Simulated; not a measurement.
Reactions of `[F][GeH]([F])[O][SiH3]`.

Calculated with an electronic-structure code (gas phase, PBE0-D4/def2-TZVP geometries, no zero-point term in ΔE). CBS: MP2 limit from def2 TZ/QZ plus the TZ coupled-cluster correction, frozen cores. For As, Ga, Ge outer-core shells are correlated without core-valence functions, which leaves a few kJ/mol of doubt a bond. Scalar relativity is left out up to krypton. Each species was taken in one conformer, which may not be the lowest.

```tsv
reaction	CCSD/CBS(def2) (kJ/mol)	CCSD(T)/CBS(def2) (kJ/mol)
`[F][GeH]([F])[O][SiH3]` + `OB(O)F` → `OB(F)O[SiH3]` + `[OH][GeH]([F])[F]`	10	9
`[F][GeH]([F])[O][SiH3]` + `[SiH3][GaH][SH]` → `[SiH3][S][GaH][SiH3]` + `[OH][GeH]([F])[F]`	40	37
`[F][GeH]([F])[O][SiH3]` + `[SiH3]S[SiH2]S` → `[SiH3]S[SiH2]S[SiH3]` + `[OH][GeH]([F])[F]`	32	27
`[F][GeH]([F])[O][SiH3]` + `[OH][GeH2][SiH3]` → `[SiH3][O][GeH2][SiH3]` + `[OH][GeH]([F])[F]`	-6	-6
`[F][GeH]([F])[O][SiH3]` + `CO[AsH2]` → `CO[AsH][SiH3]` + `[OH][GeH]([F])[F]`	85	81
```

Largest T1 diagnostic: 0.014, for `[SiH3][GaH][SH]`.

Wall-clock times of runs on species here: PBE0-D4/def2-TZVP vibrational analysis (8 runs), 36 s to 13 min each. They ran on 2 to 4 threads of various AMD EPYC, Arm Neoverse and Intel Xeon processors (where recorded). Some shared hosts; development build.
